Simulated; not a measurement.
Ligand exchange: GaH(CH3)F + C3H7I → GaH2(CH3) + C3H6FI

Species: GaH(CH3)F, singlet; C3H7I (2-iodopropane) `CC(C)I`, singlet; GaH2(CH3), singlet; C3H6FI `CC(I)CF`, singlet. The partners trade F for H: Ga–F and C–H bonds give way to Ga–H and C–F.

Shapes, held fixed at every level: PBE0-D4/def2-TZVP. Flexible molecules stand in one conformer, not always the lowest. Programs: an electronic-structure code. Electronic energies: no zero-point or thermal term.

```csv
level,kind,ΔE (kJ/mol),less CCSD(T)/def2-TZVPP,core time (sum over the molecules)
HF/def2-TZVPP,Hartree–Fock,+191.8,-4.1,–
PBE-D4/def2-TZVPP,GGA,+189.8,-6.1,23 s
wB97M-V/def2-TZVPP,range-separated hybrid,+190.5,-5.4,1.8 min
wB97X-V/def2-TZVPP,range-separated hybrid,+190.0,-5.9,80 s
B2PLYP/def2-TZVPP,double hybrid,+199.9,+4.0,53 s
CCSD/def2-TZVPP,coupled cluster or CI,+195.3,-0.6,–
CCSD(T)/def2-TZVPP,coupled cluster or CI,+195.9,0.0,19 min
```

The highest level, CCSD(T)/def2-TZVPP, gives ΔE = +195.9 kJ/mol; the levels span +189.8 to +199.9. The column of differences is taken from that level and isn't an error. No measured value is set beside it here. For atoms past krypton def2 sets carry core potentials with scalar relativity. Relativity is left out for Ga unless named. Correlated rows may include outer-core shells of Ga, I, which these sets cover unevenly. Core time is wall time times threads, on shared x86 and Arm servers, and rough.

Cost: 21 timed runs behind this (inputs of 7 to 11 atoms) needed 1.2 s to 5.7 min of wall time each (median 6.5 s), on 2 to 4 threads of Arm Neoverse V2 (where recorded). Some hosts were shared with other jobs. The program was a development build.
